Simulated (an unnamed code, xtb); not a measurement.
One start relaxed at several levels (xtb for GFN2-xTB, else the unnamed code in def2-TZVP; the unnamed code runs unrestricted): C3H9Ge (intended: SMILES C[C](C)[GeH3]), torsions set: C1-C2-C3-H8 = 90 deg, C1-C2-Ge4-H11 = 60 deg.

```xyz
13

C     -1.4130    -0.0678     0.6835
C     -0.0512    -0.1050     0.0951
C      0.9393    -1.0266     0.7151
Ge     0.4511     1.0437    -1.3613
H     -1.8402    -1.0703     0.7624
H     -1.3946     0.3406     1.6993
H     -2.0810     0.5450     0.0811
H      0.9101    -2.0138     0.2479
H      1.9451    -0.6213     0.6394
H      0.7247    -1.1739     1.7805
H      0.3115     2.4846    -0.9708
H      1.8829     0.8856    -1.7964
H     -0.3846     0.7794    -2.5755
```
Charge 0, spin multiplicity 2.

Bonds are judged by distance (1.2 times the sum of covalent radii, 1.32 for bridging hydrogen, 1.5 where pieces are held stiffly; atoms across a flat four-ring of two O, N, S or halogen bridges, and doubly bridged s-block atoms, are not joined).

The multiplicity alone is fixed; the levels may sit in different spatial states.

```csv
level,first stationary point,lowering from it (kcal/mol),final structure,point group,C–C bonds (Å),C–Ge bonds (Å),C–H bonds (Å),lowest mode (cm⁻¹),"rough cost (core-s, shared machine)"
GFN2-xTB,minimum,0.0,same bonds,C1,1.486,1.921,1.089 to 1.095,55,-
PBE,minimum,0.0,same bonds,Cs,1.493,1.939,1.099 to 1.109,54,500
B3LYP (VWN5),minimum,0.0,same bonds,C1,1.494,1.940,1.091 to 1.101,49,800
```

GFN2-xTB: This xTB method has no spin polarisation; the multiplicity only sets the occupations.
PBE, B3LYP (VWN5): At the end point <S²> = 0.75.
